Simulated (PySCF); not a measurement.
**Po⁻ (polonium, charge -1) across methods**

[Xe] 4f14 5d10 6s2 6p5, 2P determinant. All numbers are calculated (PySCF 2.14, the spin-free X2C one-electron Hamiltonian (Gaussian nucleus), in aug-cc-pVTZ-DK3 (9s8p6d3f, 84 functions)).

```tsv
method	E (hartree)	mean ε 6s β (eV)	mean ε 6p α (eV)	mean ε 6p β (eV)	Σ⟨r²⟩ (bohr²)	⟨S²⟩
B3LYP	-22195.99	-11.022	-0.440	0.067	98.97	0.753
PBE	-22195.80	-9.816	0.215	0.732	99.50	0.753
TPSS	-22194.84	-9.792	0.196	0.719	98.48	0.754
LDA	-22182.46	-10.120	0.106	0.592	98.97	0.752
UHF	-22189.28009	-14.466	-2.793	-1.849	97.81	0.762
r2SCAN	-22195.67	-10.076	-0.020	0.601	97.92	0.757
```

Question: Estimate the same row for PBE0.

Answer: E (hartree) = -22195.46; mean ε 6s β (eV) = -11.174; mean ε 6p α (eV) = -0.655; mean ε 6p β (eV) = -0.058; Σ⟨r²⟩ (bohr²) = 97.81; ⟨S²⟩ = 0.754.

Spin-orbit coupling, absent here, splits the open shell strongly. The outer electron is barely bound at this level, so radii and moments hang on the diffuse functions.

The highest occupied level is positive at B3LYP, PBE, TPSS, LDA, r2SCAN: only the finite basis holds that electron, which in a density functional comes from self-interaction.
